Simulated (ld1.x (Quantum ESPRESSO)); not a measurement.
# Pseudopotential generation for N (Z = 7): ultrasoft, PBE, scalar-relativistic.

N, ultrasoft, made with ld1.x (Quantum ESPRESSO) 7.5 (PBE, scalar-relativistic). Core [He], reference 2s2 2p3. Waves: 2s (bound): rcut 0.80, rcutus 0.95 bohr; 2s channel at -0.6 Ry: rcut 0.80, rcutus 0.95 bohr; 2p (bound): rcut 1.10, rcutus 1.25 bohr; 2p channel at -0.15 Ry: rcut 1.10, rcutus 1.25 bohr. Local part: all-electron potential smoothed inside 1.25 bohr (lloc = -1). Core correction: Bessel-smoothed model core inside 0.95 bohr. Augmentation charge: PSQ, radius 0.80 bohr.

**Question.** Does the generator finish with these settings?

**Answer.** Yes, a potential is produced and its reference levels are reproduced.

**Question.** Estimate the cutoffs (Ry, on a coarse ladder) from which the occupation-weighted sum of valence levels, in a spherical-Bessel basis at the reference potential, stays within 10 and 1 mRy of its value at 400 Ry.

**Answer.** 40 Ry and 60 Ry.

**Question.** What does a ghost test show?

**Answer.** No extra level below or beside the all-electron valence levels (s, p, d, f tested).

**Question.** Is the overlap operator S = 1 + Σ q|β⟩⟨β| positive definite (Bessel basis up to 400 Ry)?

**Answer.** Yes: its lowest eigenvalue is 0.53 (s channel).

**Question.** Tests: 2s2 2p2; 2s2 2p1; 2s2 2p0; 2s1 2p3; 2s1 2p0; 2s1 2p4; 2s2 2p3.3. Which has the largest error in its energy relative to the reference configuration, and how large is it?

**Answer.** 2s1 2p0, with +355 meV (all-electron minus pseudo) on +167.35 eV.

Run time: the calculation behind this took 1.9 s (wall time) on one thread (processor not recorded).
